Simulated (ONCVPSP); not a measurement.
# holmium: ONCV pseudisation with PBE, scalar-relativistic reference atom.

The input file (ONCVPSP 4.0.1):

```
# ATOM AND REFERENCE CONFIGURATION
# atsym  z   nc   nv     iexc    psfile
  Ho 67.00    9    4        4      upf
#
#   n    l    f
    1    0    2.00
    2    0    2.00
    2    1    6.00
    3    0    2.00
    3    1    6.00
    3    2   10.00
    4    0    2.00
    4    1    6.00
    4    2   10.00
    4    3   11.00
    5    0    2.00
    5    1    6.00
    6    0    2.00
#
# PSEUDOPOTENTIAL AND OPTIMIZATION
# lmax
    3
#
#   l,   rc,      ep,       ncon, nbas, qcut
    0    2.50    0.00    4    8    5.90
    1    2.20    0.00    3    7    6.00
    2    2.05    0.36    4    8    4.90
    3    1.00    0.00    4    8   19.80
#
# LOCAL POTENTIAL
# lloc, lpopt,  rc(5),   dvloc0
    3    5    1.00    0.00
#
# VANDERBILT-KLEINMAN-BYLANDER PROJECTORs
# l, nproj, debl
    0    2    0.40
    1    2    2.10
    2    2    2.40
    3    0    3.80
#
# MODEL CORE CHARGE
# icmod, fcfact, rcfact
    3    5.25    1.10
#
# LOG DERIVATIVE ANALYSIS
# epsh1, epsh2, depsh
   -3.00    5.00    0.02
#
# OUTPUT GRID
# rlmax, drl
    6.00    0.01
#
# TEST CONFIGURATIONS
# ncnf
    4
# nvcnf
#   n    l    f
    4
    4    3   11.00
    5    0    2.00
    5    1    6.00
    6    0    1.00
#
    4
    4    3   11.00
    5    0    2.00
    5    1    6.00
    6    0    0.00
#
    4
    4    3   10.00
    5    0    2.00
    5    1    6.00
    6    0    0.00
#
    5
    4    3   10.00
    5    0    2.00
    5    1    6.00
    6    0    1.00
    5    2    1.00
#
```

Command:

```bash
oncvpsp.x < Ho.dat > Ho.out
```

Output (shortened: citation, most of the input echo, consistency checks and plot data are left out):

```
ONCVPSP  (Optimized Norm-Conservinng Vanderbilt PSeudopotential)
scalar-relativistic version 4.0.1

#   n    l    f        energy (Ha)
    1    0    2.00    -2.0396229E+03
    2    0    2.00    -3.4115578E+02
    2    1    6.00    -3.0220647E+02
    3    0    2.00    -7.6195124E+01
    3    1    6.00    -6.4295070E+01
    3    2   10.00    -4.9207431E+01
    4    0    2.00    -1.5049956E+01
    4    1    6.00    -1.1134771E+01
    4    2   10.00    -5.8488219E+00
    4    3   11.00    -1.1551181E-01
    5    0    2.00    -1.8513137E+00
    5    1    6.00    -9.5059201E-01
    6    0    2.00    -1.3922608E-01

Reference configufation results
  iterations    34
  all-electron total energy (Ha)   -1.26163487D+04

Begin loop to  construct optimized pseudo wave functions
and semi-local pseudopoentials for all angular momenta

Calculating optimized projector #   1

 for l=   0

    Fraction of norm inside rc  0.988342
    Optimizing pswf for qcut=   5.90 a_B^-1,  ecut=  17.42 Ha
    Residual kinetic energy error=  1.48D-08 Ha

    Energy error per electron        Cutoff
         Ha          eV             Ha
         0.01000     0.27211        3.27
         0.00100     0.02721        8.24
         0.00010     0.00272       11.06
         0.00001     0.00027       13.14

Calculating optimized projector #   2

 for l=   0

    Fraction of norm inside rc  0.114655
    Optimizing pswf for qcut=   5.90 a_B^-1,  ecut=  17.42 Ha
    Residual kinetic energy error=  7.76D-08 Ha

    Energy error per electron        Cutoff
         Ha          eV             Ha
         0.01000     0.27211        2.56
         0.00100     0.02721        7.78
         0.00010     0.00272       11.14
         0.00001     0.00027       13.52

   Wellstate for l =  1  n =  7
     eigenvalue =   1.1494
     asymptotic potential =   1.6494
     half-point radius =  4.6079

Calculating optimized projector #   1

 for l=   1

    Fraction of norm inside rc  0.890534
    Optimizing pswf for qcut=   5.99 a_B^-1,  ecut=  17.95 Ha
    Residual kinetic energy error=  3.08D-07 Ha

    Energy error per electron        Cutoff
         Ha          eV             Ha
         0.01000     0.27211        5.99
         0.00100     0.02721        7.73
         0.00010     0.00272        9.18
         0.00001     0.00027       13.06

Calculating optimized projector #   2

 for l=   1

    Fraction of norm inside rc  0.124356
    Optimizing pswf for qcut=   5.99 a_B^-1,  ecut=  17.95 Ha
    Residual kinetic energy error=  2.17D-06 Ha

    Energy error per electron        Cutoff
         Ha          eV             Ha
         0.01000     0.27211        5.63
         0.00100     0.02721        7.47
         0.00010     0.00272       12.82
         0.00001     0.00027       16.11

WARNING wellstate: moderately localized bound state found for n= 5 l=  2
WARNING scattering state with energy  0.05000000
WARNING will be used for the first projector

   Wellstate for l =  2  n =  5
     eigenvalue =   0.0500
     asymptotic potential =   0.5500
     half-point radius =  3.6391

   Wellstate for l =  2  n =  7
     eigenvalue =   2.4500
     asymptotic potential =   2.9500
     half-point radius =  3.8419

Calculating optimized projector #   1

 for l=   2

    Fraction of norm inside rc  0.456179
    Optimizing pswf for qcut=   4.91 a_B^-1,  ecut=  12.05 Ha
    Residual kinetic energy error=  4.76D-05 Ha

    Energy error per electron        Cutoff
         Ha          eV             Ha
         0.01000     0.27211        6.85
         0.00100     0.02721        9.35
         0.00010     0.00272       11.40
         0.00001     0.00027       17.82

Calculating optimized projector #   2

 for l=   2

    Fraction of norm inside rc  0.131757
    Optimizing pswf for qcut=   4.91 a_B^-1,  ecut=  12.05 Ha
    Residual kinetic energy error=  5.70D-04 Ha

    Energy error per electron        Cutoff
         Ha          eV             Ha
         0.01000     0.27211        8.58
         0.00100     0.02721       11.32
         0.00010     0.00272       14.81
         0.00001     0.00027       23.79

Calculating optimized projector #   1

 for l=   3

    Fraction of norm inside rc  0.724362
    Optimizing pswf for qcut=  19.80 a_B^-1,  ecut= 195.92 Ha
    Residual kinetic energy error=  5.98D-05 Ha

    Energy error per electron        Cutoff
         Ha          eV             Ha
         0.01000     0.27211      130.16
         0.00100     0.02721      150.75
         0.00010     0.00272      173.00

Construct Vanderbilt / Kleinmman-Bylander projectors

B matrix Hermiticity error, ll=   0
   1   2    1.3934E-04

  Orthonormal projector coefficients  3.4401E+01  9.9455E-01

B matrix Hermiticity error, ll=   1
   1   2   -2.0720E-04

  Orthonormal projector coefficients  2.3071E+01  7.2205E-01

B matrix Hermiticity error, ll=   2
   1   2   -1.8485E-04

  Orthonormal projector coefficients  1.4134E+01  6.2348E-01

Model core correction analysis
  based on d2Exc/dn_idn_j

d2excae - all-electron derivatives

   -1.922635D-02   -1.214143D-02   -9.135914D-03   -1.243128D-03
   -1.214123D-02   -2.597474D-02   -2.255846D-02   -1.401340D-03
   -9.135727D-03   -2.255841D-02   -2.316724D-02   -2.670256D-03
   -1.242874D-03   -1.400924D-03   -2.669257D-03   -2.720860D-02

d2excps - pseudofunction derivatives with no core correction

   -3.913947D-02   -2.143492D-02   -1.257137D-02   -1.826149D-03
   -2.143514D-02   -2.358449D-02   -2.107195D-02   -1.368565D-03
   -1.257125D-02   -2.107179D-02   -2.313396D-02   -2.644656D-03
   -1.825353D-03   -1.368144D-03   -2.643656D-03   -2.721831D-02

rms 2nd derivative error    6.142578E-03

rmatch, rhocmatch    0.8135   20.6808

Teter function model core charge with specified parameters

d2excps - pseudofunction derivatives with core correction

   -3.018686D-02   -1.811449D-02   -1.167481D-02   -1.583461D-03
   -1.811441D-02   -2.248162D-02   -2.058834D-02   -1.287620D-03
   -1.167465D-02   -2.058817D-02   -2.295588D-02   -2.607191D-03
   -1.582650D-03   -1.287199D-03   -2.606191D-03   -2.721245D-02

rms 2nd derivative error    3.747133E-03

Pseudoatom total energy -170.560351

Diagnostic tests using Vanderbilt-Kleinman-Bylander pseudopotentials
  1 or more projectors used as specified by nproj input data

   l    rcore       rmatch      e in        delta e   norm test  slope test

   0   2.5049565   2.5810124  -1.8513137   0.0000006   1.0001377   1.0001230
   0   2.5049565   2.5810124  -0.1392261   0.0000004   1.0000164   1.0000134

   1   2.2092385   2.2763157  -0.9505920   0.0000024   1.0001017   1.0001078
   1   2.2092385   2.2763157   1.1494080   0.0000467   1.0001701   1.0001701

   2   2.0562070   2.1186379   0.0500000   0.0000048   1.0001147   1.0001147
   2   2.0562070   2.1186379   2.4500000   0.0000303   1.0002162   1.0002162

   3   1.0030190   1.0334728  -0.1155118   0.0000323   0.9999790   0.9999181

 Testing for bound ghosts
   n   l    E NL Schr. Eq   E Basis Diag.   E Cutoff

       0                      -26.807101     42.35  WARNING - GHOST(-)
   1   0       -1.851313       -1.845216     42.35
   2   0       -0.139226       -0.126202     42.35

       1                      -13.521960     45.83  WARNING - GHOST(-)
   2   1       -0.950590       -0.949291     45.83

       2                       -1.777885     81.26  WARNING - GHOST(-)
   3   2       -0.038293       -0.013806     81.26

 Testing for highly-localized positive-energy ghosts
       l    <radius>/rc     E Basis Diag.   E Cutoff

       0        0.427699        1.407072     42.35  WARNING - GHOST(+)

Test configuration 0

   n   l     f        eae           eps        diff
   1   0  2.0000-2039.62290091
   2   0  2.0000 -341.15578145
   2   1  6.0000 -302.20646956
   3   0  2.0000  -76.19512378
   3   1  6.0000  -64.29507009
   3   2 10.0000  -49.20743062
   4   0  2.0000  -15.04995608
   4   1  6.0000  -11.13477119
   4   2 10.0000   -5.84882187
   4   3 11.0000   -0.11551181   -0.11547950    3.23D-05
   5   0  2.0000   -1.85131365   -1.85131301    6.39D-07
   5   1  6.0000   -0.95059201   -0.95058960    2.42D-06
   6   0  2.0000   -0.13922608   -0.13922570    3.78D-07

    Total energies and differences
      AE_ref= -1.26163487D+04  AE_tst= -1.26163487D+04  dif=  0.00D+00
      PS_ref= -1.70560351D+02  PS_tst= -1.70560351D+02  dif=  1.85D-12
      PSP excitation error= -1.85D-12

Test configuration 1

   n   l     f        eae           eps        diff
   1   0  2.0000-2039.86288166
   2   0  2.0000 -341.39475511
   2   1  6.0000 -302.44557870
   3   0  2.0000  -76.43277895
   3   1  6.0000  -64.53275153
   3   2 10.0000  -49.44523371
   4   0  2.0000  -15.28812980
   4   1  6.0000  -11.37314616
   4   2 10.0000   -6.08747897
   4   3 11.0000   -0.35465634   -0.35524645   -5.90D-04
   5   0  2.0000   -2.09299742   -2.09273857    2.59D-04
   5   1  6.0000   -1.19171163   -1.19173081   -1.92D-05
   6   0  1.0000   -0.32895619   -0.32900016   -4.40D-05

    Total energies and differences
      AE_ref= -1.26163487D+04  AE_tst= -1.26161160D+04  dif=  2.33D-01
      PS_ref= -1.70560351D+02  PS_tst= -1.70328205D+02  dif=  2.32D-01
      PSP excitation error=  4.84D-04

Test configuration 2

   n   l     f        eae           eps        diff
   1   0  2.0000-2040.14541002
   2   0  2.0000 -341.67540190
   2   1  6.0000 -302.72642396
   3   0  2.0000  -76.71130269
   3   1  6.0000  -64.81131332
   3   2 10.0000  -49.72398569
   4   0  2.0000  -15.56744280
   4   1  6.0000  -11.65275653
   4   2 10.0000   -6.36749108
   4   3 11.0000   -0.63498034   -0.63633797   -1.36D-03
   5   0  2.0000   -2.37646026   -2.37554762    9.13D-04
   5   1  6.0000   -1.47301098   -1.47271383    2.97D-04

    Total energies and differences
      AE_ref= -1.26163487D+04  AE_tst= -1.26156819D+04  dif=  6.67D-01
      PS_ref= -1.70560351D+02  PS_tst= -1.69893919D+02  dif=  6.66D-01
      PSP excitation error=  3.68D-04

Test configuration 3

psatom: WARNING lschvkbb convergence error n,l,iter=   4   3   3
ea(ii),et,emin,emax -1.154795E-01 -1.270275E-01 -1.270275E-01 -1.270275E-01
run_config: WARNING for fully non-local PS atom, stg. 1
 WARNING no output for configuration 4

Test configuration 4

psatom: WARNING lschvkbb convergence error n,l,iter=   4   3   3
ea(ii),et,emin,emax -1.154795E-01 -1.270275E-01 -1.270275E-01 -1.270275E-01
run_config: WARNING for fully non-local PS atom, stg. 1
 WARNING no output for configuration 5
```

Note: ghosts flagged at negative energy: s at -729.5 eV, p at -368.0 eV, d at -48.4 eV; GHOST(+) flagged for s at 38.3 eV. A true bound ghost makes a file unfit for plane-wave use.

The run took about 5.4 s on one core of a shared server CPU.
